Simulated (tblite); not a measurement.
Level: GFN2-xTB in tblite, geometry and Hessian alike; calculated harmonic values, unscaled, isolated species. This tight-binding method is rough: wavenumbers can miss measured ones by several per cent, in bad cases by 10 to 20. Modes of hydrogen on silicon can be 10 to 20 % off. One conformer each. Open shells enter through the occupations alone, without spin polarisation, and single modes of such species can be off by tens of per cent. Thermal functions are those of the rigid rotor and harmonic oscillator, without mixing of conformers.

Question: Order these by their heat capacity Cp at 298.15 K, highest first (cal/(mol K)).
A. `O[SiH2]/C(=C\C1CC1)CCF`
B. `ClC[C@]([SiH2]C=C)(Cl)C`
C. `C#C[C@H](CF)c1ncno1`
D. `C[C@@H]1C=CC[SiH]O1` [radical]
E. `C1C[C@H](C[C@@]1(C(=O)F)C)[SiH3]`
F. `[SiH3]OC1=CCC[CH]1` [radical]
G. `[H]/N=C/C(=C)CC(F)(F)F`

Answer: A (47.1), E (45.7), B (42.2), G (34.8), C (34.2), F (32.6), D (31.3).

| SMILES | atoms | mass (u) | symmetry number | modes under 300 cm⁻¹ | ZPE (kcal/mol) | S translation (cal/(mol K)) | S rotation | S vibration | S spin | S | Cp |
| --- | --- | --- | --- | --- | --- | --- | --- | --- | --- | --- | --- |
| O[SiH2]/C(=C\C1CC1)CCF | 23 | 160.07 | 1 | 9 | 114.0 | 41.1 | 30.7 | 41.5 | 0.0 | 113.3 | 47.1 |
| C[C@@]1(C(=O)F)CC[C@@H]([SiH3])C1 | 23 | 160.07 | 1 | 9 | 114.0 | 41.1 | 30.3 | 36.5 | 0.0 | 107.9 | 45.7 |
| C=C[SiH2][C@](C)(Cl)CCl | 18 | 167.99 | 1 | 9 | 82.6 | 41.3 | 30.2 | 36.4 | 0.0 | 107.8 | 42.2 |
| [H]/N=C/C(=C)CC(F)(F)F | 15 | 137.05 | 1 | 6 | 65.0 | 40.7 | 29.0 | 26.4 | 0.0 | 96.1 | 34.8 |
| C#C[C@H](CF)c1ncno1 | 15 | 140.04 | 1 | 7 | 63.8 | 40.7 | 29.6 | 26.8 | 0.0 | 97.2 | 34.2 |
| [SiH3]OC1=CCC[CH]1 | 16 | 113.04 | 1 | 5 | 74.9 | 40.1 | 28.0 | 20.9 | 1.4 | 90.4 | 32.6 |
| C[C@@H]1C=CC[SiH]O1 | 16 | 113.04 | 1 | 4 | 79.3 | 40.1 | 27.7 | 19.0 | 1.4 | 88.2 | 31.3 |

Entropies and Cp are for 298.15 K and 1 bar.

Run times: 5 of the runs behind this (GFN2-xTB harmonic vibrations; inputs of 16 to 23 atoms) took 0.9 to 1.7 s of wall time each (median 1.1 s), on one thread of various AMD EPYC, Arm Neoverse and Intel Xeon processors. The hosts were shared with other jobs, which can slow a run.
